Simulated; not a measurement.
Dispersion coefficients C6 (hartree bohr^6) between ground-configuration atoms and ions, from the Casimir-Polder integral (3/pi) of alpha_A(iw) alpha_B(iw). Calculated with a radial shooting solver on a logarithmic mesh with Libxc functionals: scalar-relativistic Kohn-Sham, LDA (Slater exchange, Perdew-Wang correlation), spin-polarised, spherical densities, finite nucleus; open shells are filled with parallel spins first (spin-orbit coupling, left out, can overturn this in heavy ions); Fermi nuclear charge, rms radius of each element as measured or else 0.836 A^(1/3) + 0.57 fm. Response by self-consistent Sternheimer equations with the Hartree and adiabatic LDA kernel, the relativistic mass of each level held fixed and spin-orbit coupling left out. For heavy and open-shell atoms this level of theory can miss by tens of per cent.

| C6 | Ar | S2+ | Pa+ | Te | Th+ |
|---|---|---|---|---|---|
| Ar | 70.68 |  |  |  |  |
| S2+ | 42.93 | 26.08 |  |  |  |
| Pa+ | 252.1 | 153.0 | 1097 |  |  |
| Te | 172.4 | 104.8 | 685.0 | 447.5 |  |
| Th+ | 261.7 | 158.9 | 1127 | 707.8 | 1158 |

Static polarisabilities (bohr^3): Ar ([Ar]) 12.03, S2+ ([Ne] 3s2 3p2) 7.239, Pa+ ([Rn] 5f2 7s2) 82.67, Te ([Kr] 4d10 5s2 5p4) 40.70, Th+ ([Rn] 6d1 7s2) 81.91. The combination rule 2 Ca Cb / ((alpha_b/alpha_a) Ca + (alpha_a/alpha_b) Cb) gives 103.2 for S2+-Te, against 104.8 from the integral.

Timing: 5 timed runs behind this took 0.34 to 3 s of wall time each (median 2 s), on one thread (processor not recorded).
